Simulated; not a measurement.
Reactions of C2H6LiN (`[Li][N](C)C`).

Program: an electronic-structure code. Geometries: PBE0-D4/def2-TZVP. ΔE: electronic, gas phase. CBS: MP2 limit from def2 TZ/QZ plus the TZ coupled-cluster correction, frozen cores. This one scheme is used for every species. Functionals use def2-TZVPP. For Li outer-core shells are correlated without core-valence functions, which leaves a few kJ/mol of doubt a bond.

```
                                                  reaction  CCSD(T)/CBS(def2) (eV)
          `[Li][N](C)C` + H₂O → `[Li][OH]` + dimethylamine                   -0.96
`[Li][N](C)C` + `[Li][OH]` → `[Li][O][Li]` + dimethylamine                   -0.16
           `[Li][N](C)C` + H–F → `[Li][F]` + dimethylamine                       ?
        `[Li][N](C)C` + CH₃OH → `[Li][O]C` + dimethylamine                   -0.99
```

(1) Fill in the missing values. (Best estimate.)

Largest T1 diagnostic: 0.021, for `[Li][O][Li]`.

Answers

(1) Computed: `[Li][N](C)C` + H–F → `[Li][F]` + dimethylamine: -1.68 eV.

Wall times of runs on species here (2 to 10 atoms): PBE0-D4/def2-TZVPP single point (9 runs), 0.15 to 1.8 s each; PBE0-D4/def2-TZVP vibrational analysis (9 runs), 0.8 to 67 s each. They ran on 2 threads of AMD EPYC 7R13 (where recorded). Some hosts were shared with other jobs. The program was a development build.
